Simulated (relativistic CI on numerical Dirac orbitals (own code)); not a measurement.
# Electric-dipole lines of Ds⁴³⁺

Method of calculation: Dirac-Coulomb-Breit CI, separate exchange-only KLI orbitals for each configuration, a model potential for QED, unscaled Slater integrals (own radial code, finite nucleus).

Configuration list (outside the closed core [Kr] 4d10): 4f14.5s2.5p5, 4f14.5s.5p6, 4f14.5s2.5p4.5d, 4f14.5s2.5p4.5f, 4f14.5s.5p5.5d, 4f14.5s2.5p4.5g, 4f14.5s.5p5.5f, 4f14.5s2.5p3.5d.5f, 4f14.5s.5p5.5g, 4f14.5s2.5p4.6s, 4f13.5s2.5p6, 4f14.5p6.5d, 4f14.5s.5p4.5d2. Double excitations out of closed p, d and f shells are left out; levels of such configurations are missing from the list, as are those of other unlisted configurations, and high levels can miss mixing partners.

```tsv
λ vac (nm)	Lower	Upper	A (s⁻¹)	E lower (eV)	E upper (eV)
2.4718	4f14.5s2.5p5 2P°_3/2 [1]	4f14.5s2.5p4.6s 2P_3/2 [44]	7.62e+12	0.000	501.591
3.0684	4f14.5s2.5p5 2P°_3/2 [1]	4f14.5s2.5p4.5d 2P_3/2 [23]	7.25e+12	0.000	404.074
3.0702	4f14.5s2.5p5 2P°_3/2 [1]	4f14.5s2.5p4.5d 2S_1/2 [22]	1.04e+13	0.000	403.827
3.0727	4f14.5s2.5p5 2P°_3/2 [1]	4f14.5s2.5p4.5d 2D_5/2 [21]	7.53e+12	0.000	403.501
3.4337	4f14.5s2.5p4.5d 4D_5/2 [3]	4f14.5s.5p5.5d 2D°_3/2 [51]	2.91e+12	158.199	519.279
3.4375	4f14.5s2.5p4.5d 4F_9/2 [8]	4f14.5s.5p5.5d 2F°_7/2 [57]	3.32e+12	195.496	556.177
3.4502	4f14.5s2.5p4.5d 2F_7/2 [5]	4f14.5s.5p5.5d 2F°_5/2 [50]	4.08e+12	159.677	519.031
3.5111	4f14.5s2.5p4.5d 2D_5/2 [10]	4f14.5s.5p5.5d 2D°_5/2 [59]	3.57e+12	206.937	560.053
3.5491	4f14.5s2.5p4.5d 2F_7/2 [7]	4f14.5s.5p5.5d 2D°_5/2 [53]	2.39e+12	194.537	543.878
3.5618	4f14.5s2.5p4.5d 4D_5/2 [3]	4f14.5s.5p5.5d 4D°_5/2 [46]	2.09e+12	158.199	506.295
3.5708	4f14.5s2.5p4.5d 2F_7/2 [5]	4f14.5s.5p5.5d 4F°_7/2 [47]	2.43e+12	159.677	506.899
3.6180	4f14.5s2.5p4.5d 4F_9/2 [8]	4f14.5s.5p5.5d 4F°_9/2 [52]	2.23e+12	195.496	538.182
4.9945	4f14.5s2.5p4.5d 2G_7/2 [18]	4f14.5s2.5p4.5f 2H°_9/2 [146]	1.52e+12	390.545	638.785
5.0163	4f14.5s2.5p4.5d 2F_7/2 [5]	4f14.5s2.5p4.5f 2G°_9/2 [26]	1.53e+12	159.677	406.839
5.0254	4f14.5s2.5p4.5d 4D_3/2 [2]	4f14.5s2.5p4.5f 2F°_5/2 [19]	7.74e+11	155.306	402.023
5.0257	4f14.5s2.5p4.5d 4D_5/2 [3]	4f14.5s2.5p4.5f 4F°_7/2 [24]	1.04e+12	158.199	404.899
5.0303	4f14.5s2.5p4.5d 2D_3/2 [6]	4f14.5s2.5p4.5f 2F°_5/2 [27]	1.21e+12	167.634	414.110
5.4130	4f14.5s2.5p4.5f 2G°_9/2 [26]	4f14.5s2.5p3.5d.5f 2H_11/2 [142]	1.50e+12	406.839	635.889
5.5427	4f14.5s2.5p4.5f 2G°_9/2 [26]	4f14.5s2.5p3.5d.5f 4G_11/2 [134]	1.34e+12	406.839	630.530
5.5507	4f14.5s2.5p4.5f 2F°_7/2 [31]	4f14.5s2.5p3.5d.5f 2G_9/2 [154]	1.83e+12	422.701	646.067
5.6403	4f14.5s2.5p4.5d 4F_9/2 [8]	4f14.5s2.5p4.5f 4G°_11/2 [29]	1.22e+12	195.496	415.316
5.6438	4f14.5s2.5p4.5d 2F_7/2 [7]	4f14.5s2.5p4.5f 2G°_9/2 [28]	1.03e+12	194.537	414.218
5.6485	4f14.5s2.5p4.5d 2D_5/2 [10]	4f14.5s2.5p4.5f 2F°_7/2 [34]	9.14e+11	206.937	426.437
5.6509	4f14.5s2.5p4.5f 4G°_11/2 [29]	4f14.5s2.5p3.5d.5f 4H_13/2 [138]	2.02e+12	415.316	634.723
5.6917	4f14.5s2.5p5 2P°_1/2 [13]	4f14.5s2.5p4.5d 2D_3/2 [40]	2.20e+12	231.152	448.985
5.7304	4f14.5s2.5p4.5f 2F°_5/2 [19]	4f14.5s2.5p3.5d.5f 2F_7/2 [118]	1.11e+12	402.023	618.386
5.7326	4f14.5s2.5p5 2P°_3/2 [1]	4f14.5s2.5p4.5d 2D_5/2 [12]	1.96e+12	0.000	216.280
5.8322	4f14.5s2.5p5 2P°_3/2 [1]	4f14.5s2.5p4.5d 2P_3/2 [11]	1.38e+12	0.000	212.584
5.9029	4f14.5s2.5p4.5f 2F°_7/2 [34]	4f14.5s2.5p3.5d.5f 2G_9/2 [143]	1.45e+12	426.437	636.477
6.0057	4f14.5s2.5p4.5f 2G°_9/2 [28]	4f14.5s2.5p3.5d.5f 4G_11/2 [122]	9.71e+11	414.218	620.661
```

Terms are leading LS components. Brackets give the number of a level in order of energy, since labels repeat. The list gives strong lines, with weight on those to low levels, without lines whose two gauges differ by over a factor of 2.5, among the lowest 200 of 748 levels, so that lines to higher ones, which can be the strongest, are missing. Levels whose partners in the same complex of configurations lie outside the list can be far off, and so can their lines. Rates are taken at the computed energies, electric ones in the length gauge.

At this charge energies of transitions that change n are usually good to better than 1 %, and those within a shell (Δn = 0) to a few per cent.

(1) From the table, what is the radiative lifetime of 4f14.5s2.5p4.6s 2P_3/2?

Results:

(1) The listed rates from this level add up to about 7.62e+12 s⁻¹, 100 % of its decay; with all channels τ = 1.31e-13 s.

LS names give the leading component of a level, which can be under half, so a name can repeat, a term be missing and a line seem to break the LS rules.

Cost: the run behind this took 1.9 s on one thread of Arm Neoverse N1. The host was shared with other jobs.
